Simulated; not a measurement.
The astatine ion At17+, configuration [Xe] 4f14. Calculated with a radial shooting solver on a logarithmic mesh with Libxc functionals: non-relativistic Kohn-Sham, PBE, spin-polarised, spherical densities, point nucleus; relativity is left out, which matters for an element this heavy.

X-ray form factor f0, the Fourier transform of the density (f0(0) = 68):

sin(theta)/lambda (1/angstrom),f0 (electrons)
0.05,67.761
0.1,67.055
0.15,65.913
0.2,64.383
0.25,62.526
0.3,60.412
0.4,55.700
0.5,50.773
0.6,46.019
0.8,37.748
1,31.208
1.25,24.920
1.5,20.341
2,15.127

The run behind this took 0.28 s (wall time) on one thread (processor not recorded).
